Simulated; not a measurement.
Reactions of `O[SiH2]N[SiH2][SiH3]`.

Program: an electronic-structure code. Geometries: PBE0-D4/def2-TZVP. ΔE: electronic, gas phase. CCSD(T)/CBS adds triple-zeta CCSD(T) − MP2 to the extrapolated MP2 energy (def2 sets, frozen cores). This one scheme is used for every species. Double bonds are as drawn, so ΔE can hold a change between cis and trans. Functionals use def2-TZVPP. For Ge, Se outer-core shells are correlated without core-valence functions, which leaves a few kJ/mol of doubt a bond. Scalar relativity is left out up to krypton. Each species was taken in one conformer, which may not be the lowest.

```json
{"reaction": "`O[SiH2]N[SiH2][SiH3]` + `C#C[Se]C` → `C#C[Se][SiH3]` + `C[SiH2]N[SiH2]O`", "PBE0-D4 (kJ/mol)": "-96"}
{"reaction": "`O[SiH2]N[SiH2][SiH3]` + `C=C=[C]([AlH2])[SiH3]` → `O[SiH2]N[SiH2][AlH2]` + `C=C=C([SiH3])[SiH3]`", "PBE0-D4 (kJ/mol)": "31"}
{"reaction": "`O[SiH2]N[SiH2][SiH3]` + `CO[SiH2][NH][GeH3]` → `[SiH3][SiH2][NH][GeH3]` + `CO[SiH2]N[SiH2]O`", "PBE0-D4 (kJ/mol)": "3"}
{"reaction": "`O[SiH2]N[SiH2][SiH3]` + `CC[SiH2]O` → `CC[SiH2]O[SiH3]` + `O[SiH2]N[SiH3]`", "PBE0-D4 (kJ/mol)": "-88"}
{"reaction": "`O[SiH2]N[SiH2][SiH3]` + `CO[SiH2]S` → `CO[SiH2]S[SiH2]O` + `N[SiH2][SiH3]`", "PBE0-D4 (kJ/mol)": "-17"}
{"reaction": "`O[SiH2]N[SiH2][SiH3]` + `[AlH]1[SiH2][S]1` → `[SiH3][SiH]1[AlH][S]1` + `O[SiH2]N[SiH3]`", "PBE0-D4 (kJ/mol)": "-12"}
{"reaction": "`O[SiH2]N[SiH2][SiH3]` + `C/C=C/O` → `C/C=C(\\O)[SiH3]` + `O[SiH2]N[SiH3]`", "PBE0-D4 (kJ/mol)": "17"}
{"reaction": "`O[SiH2]N[SiH2][SiH3]` + `CN[SiH3]` → `CN([SiH3])[SiH2]O` + `N[SiH2][SiH3]`", "PBE0-D4 (kJ/mol)": "6"}
{"reaction": "`O[SiH2]N[SiH2][SiH3]` + `CC[SiH3]` → `O[SiH2]CC[SiH3]` + `N[SiH2][SiH3]`", "PBE0-D4 (kJ/mol)": "80"}
{"reaction": "`O[SiH2]N[SiH2][SiH3]` + `O[SiH2]S[SiH2]Cl` → `O[SiH2]S[SiH2][SiH3]` + `O[SiH2]N[SiH2]Cl`", "PBE0-D4 (kJ/mol)": "-12"}
```

**Question.** Give the CCSD(T)/CBS values in the same order. (An estimate is asked.)

**Answer.** The calculation gave: -105, 30, 3, -107, -9, -14, 5, 4, 86, -14 kJ/mol.

Largest T1 diagnostic: 0.015, for `[SiH3][SiH]1[AlH][S]1`.

Wall times of runs on species here (6 to 15 atoms): PBE0-D4/def2-TZVPP single point (27 runs), 1.3 to 15 s each on 2 to 4 threads, plus one NVIDIA H100 GPU for 8 of the runs; PBE0-D4/def2-TZVP vibrational analysis (12 runs), 42 s to 3.4 min each on 2 to 4 threads, plus one NVIDIA H100 GPU for 2 of the runs. They ran on various AMD EPYC, Arm Neoverse and Intel Xeon processors (where recorded). Some hosts and some GPUs were shared, so the times are rough. The program was a development build.
